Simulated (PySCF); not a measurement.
A geometry optimisation on `F[SiH2]SC[SiH3]`.

Computed with PBE0-D3(BJ)/def2-SVP geometry optimisation, gas phase (PySCF 2.14.0). Start geometry: GFN2-xTB. The command runs a driver script over a list of jobs; the input below is this job's line of settings and its coordinates in Å.

Command:
```bash
OMP_NUM_THREADS=1 python probes_run.py task.json out
```

Input:
```
{"job": {"xc": "PBE0", "basis": "def2-SVP", "d3": "d3bj", "grid": 1, "shake": 0.01, "kind": "geom"}, "charge": 0, "multiplicity": 1}
F      1.855570    -1.595020     0.529750
Si     2.105020    -0.212770    -0.291210
S      0.852080     1.304280     0.543670
C     -0.606450     0.366720     0.995270
Si    -1.787080     0.067380    -0.505390
H      3.475240     0.173840    -0.026720
H      1.759810    -0.551250    -1.651460
H     -1.111260     0.983220     1.749090
H     -0.324870    -0.554500     1.495320
H     -2.117770     1.367680    -1.071960
H     -1.092870    -0.765360    -1.463000
H     -2.967730    -0.612500     0.015280
```

Output:
```
step   0  E = -1118.46207429  max force = 0.028202
step   1  E = -1118.46816466  max force = 0.003167
step   2  E = -1118.46870149  max force = 0.001263
step   3  E = -1118.46918519  max force = 0.004170
step   4  E = -1118.46951618  max force = 0.004173
step   5  E = -1118.46963013  max force = 0.001074
step   6  E = -1118.46966779  max force = 0.000234
step   7  E = -1118.46966951  max force = 0.000114
optimisation converged
```

Energies in Eh; «max force» is the largest Cartesian gradient component in Eh/bohr.

How much energy does the optimisation release, in kJ/mol?

E(step 0) − E(last step) = 0.007595 Eh, which is 19.9 kJ/mol.

Give the first gradient maximum in eV/Å.

With 1 Eh/bohr = 51.422 eV/Å, 1.450 eV/Å.

Main results: final energy -1118.46967 Eh after 7 steps; dipole 1.01 D.

How long does this job take on Arm Neoverse V1, one thread, shared host with 32 logical CPUs at a one-minute load of 17? And the peak memory of the process?

About 41 s, with 0.49 GiB resident at the peak, the Python interpreter and its libraries included.
Labels such as C1 count atoms from 1, the log's own numbers from 0.
